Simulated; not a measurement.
Consider the hydrogenolysis of a C–Zn bond: `B[CH](Cl)[Zn][F]` + H₂ → `BCCl` + `[F][ZnH]`.

Calculated with an electronic-structure code (gas phase, PBE0-D4/def2-TZVP geometries, no zero-point term in ΔE). CCSD(T)/CBS is the MP2 limit (def2-TZVPP, def2-QZVPP) plus CCSD(T) − MP2 in def2-TZVPP, frozen cores. This one scheme is used for every species. DFT in def2-TZVPP. B3LYP here is the variant with VWN-RPA as its local correlation; programs differ in this. Scalar relativity is left out up to krypton. Each species was taken in one conformer, which may not be the lowest.

| level | ΔE (kJ/mol) | difference from CCSD(T)/CBS |
| --- | --- | --- |
| PBE-D4 | 10.7 | 7.0 |
| r2SCAN-D4 | 5.7 | 2.0 |
| PBE0-D4 | 0.2 | -3.5 |
| ωB97X-V | -12.0 | -15.7 |
| B2PLYP | -7.6 | -11.3 |
| PBE | 5.1 | 1.4 |
| r2SCAN | 4.3 | 0.6 |
| PBE0 | -4.7 | -8.4 |
| B3LYP | -15.6 | -19.3 |
| HF/def2-TZVPP | -51.8 | -55.5 |
| MP2/def2-TZVPP | 9.4 | 5.7 |
| CCSD(T)/def2-TZVPP | 0.1 | -3.6 |
| HF/def2-QZVPP | -50.3 | -54.0 |
| HF/CBS(def2) | -50.1 | -53.8 |
| MP2/CBS(def2) | 13.1 | 9.4 |
| CCSD/CBS(def2) | -7.1 | -10.8 |
| CCSD(T)/CBS | 3.7 | 0 |

Largest T1 diagnostic among the species: 0.018.

From PBE to PBE0 (25 % exact exchange), in def2-TZVPP and without D4, ΔE moves by −9.8 kJ/mol. In def2-TZVPP, CCSD(T) changes the Hartree–Fock value by +51.8 kJ/mol (the triples alone add +10.8 kJ/mol) and MP2 by +61.2 kJ/mol. The D4 term adds +9.1 kJ/mol with B3LYP and +4.8 kJ/mol with PBE0; it sums over pairs of atoms, weighted by their polarisabilities, and B3LYP, whose exchange is more repulsive, gets the larger term.

Wall-clock times of runs on species here (2 to 8 atoms): CCSD(T)/def2-QZVPP single point, 0.15 s on 2 threads; r2SCAN-D4/def2-TZVPP single point (4 runs), 0.2 to 5.5 s each on 2 to 4 threads; MP2/def2-QZVPP single point, 8.5 s on 2 threads; PBE0-D4/def2-TZVP vibrational analysis (3 runs), 0.15 to 53 s each on 2 threads. They ran on various AMD EPYC and Arm Neoverse processors (where recorded). Some hosts were shared, and the program was a development build.
